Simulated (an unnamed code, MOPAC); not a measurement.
System: C$_{2}$H$_{2}$Cl$_{2}$, charge 0, multiplicity 1. SMILES: Cl/C=C\Cl

Atoms: Cl1, C2, C3, Cl4, H5, H6. Bonds: Cl1-C2, C2-C3, C2-H5, C3-Cl4, C3-H6.

Bond lengths (Å) and angles (degrees) optimised at AM1 with MOPAC; HF/3-21G with the unnamed code; PBE/6-31G* with the unnamed code; B3LYP/6-31G* with the unnamed code, each started from the B3LYP-D3(BJ)/def2-TZVP structure (unnamed code) of the last column. A row stands for all coordinates that are equal there. 6-31G* holds six Cartesian d functions. No wavenumbers were computed at PBE/6-31G*, so these may be saddle points.

```tsv
coordinate	AM1	HF/3-21G	PBE/6-31G*	B3LYP/6-31G*	B3LYP-D3(BJ)/def2-TZVP
Cl1-C2	1.686	1.801	1.730	1.733	1.721
C2-C3	1.335	1.299	1.342	1.331	1.325
C2-H5	1.100	1.066	1.093	1.084	1.080
Cl1-C2-C3	125.1	124.2	125.4	125.5	125.0
Cl1-C2-H5	113.0	113.0	114.3	114.1	114.4
C3-C2-H5	121.9	122.8	120.3	120.4	120.6
```

Mean signed difference of all 5 bond lengths from B3LYP-D3(BJ)/def2-TZVP: AM1 -0.004 Å, HF/3-21G 0.022 Å, PBE/6-31G* 0.012 Å, B3LYP/6-31G* 0.008 Å.
